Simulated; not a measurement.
GeH₈OSi₂ (`[OH][GeH]([SiH3])[SiH3]`). Total charge 0; spin multiplicity 1.

Cartesian coordinates in Å:
```
O 0.653 -1.849 -0.905
Ge -0.103 -0.685 0.240
Si 1.735 0.546 1.123
Si -1.697 0.660 -0.933
H 0.015 -2.469 -1.265
H -0.825 -1.487 1.354
H 1.213 1.542 2.097
H 2.429 1.265 0.023
H 2.692 -0.357 1.812
H -2.688 -0.210 -1.623
H -1.008 1.500 -1.947
H -2.416 1.544 0.023
```

What are the harmonic wavenumbers in cm⁻¹ at PBE0-D4/def2-TZVP (finite differences of forces, unscaled)? (Best estimate.)

Computed: 78, 78, 85, 128, 144, 175, 328, 367, 426, 487, 510, 536, 668, 674, 726, 853, 882, 927, 933, 936, 938, 942, 2082, 2210, 2218, 2223, 2231, 2233, 2240, 3891.

Is this a minimum?

Yes, all 30 modes are real.

Give the ideal-gas thermochemistry at 298.15 K and 1 bar (rigid rotor, harmonic oscillator; point group C1, symmetry number 1).

Zero-point energy 186.3 kJ/mol; H(298) − E = 213.6 kJ/mol; entropy 401.2 J/(mol·K), of which translation 171.6, rotation 117.6, vibration 112.0; G(298) − E = 94.0 kJ/mol. Modes under 100 cm⁻¹ are hindered rotations or soft bends, so the harmonic entropy is rough.

And at 400, 500, 600, 800 and 1000 K?


```json
{"T (K)": "400", "H − E (kJ/mol)": "229.3", "S (J/mol/K)": "446.1", "G − E (kJ/mol)": "50.8"}
{"T (K)": "500", "H − E (kJ/mol)": "246.7", "S (J/mol/K)": "484.8", "G − E (kJ/mol)": "4.2"}
{"T (K)": "600", "H − E (kJ/mol)": "265.6", "S (J/mol/K)": "519.3", "G − E (kJ/mol)": "-46.0"}
{"T (K)": "800", "H − E (kJ/mol)": "307.0", "S (J/mol/K)": "578.8", "G − E (kJ/mol)": "-156.0"}
{"T (K)": "1000", "H − E (kJ/mol)": "352.1", "S (J/mol/K)": "629.0", "G − E (kJ/mol)": "-276.9"}
```

Wall-clock times of runs on this molecule (12 atoms): PBE0-D4/def2-TZVP relaxation, 40 s; PBE0-D4/def2-TZVP vibrational analysis, 2.5 min. They ran on 4 threads of Intel Xeon at 2.6 GHz. The hosts were shared, and the program was a development build.
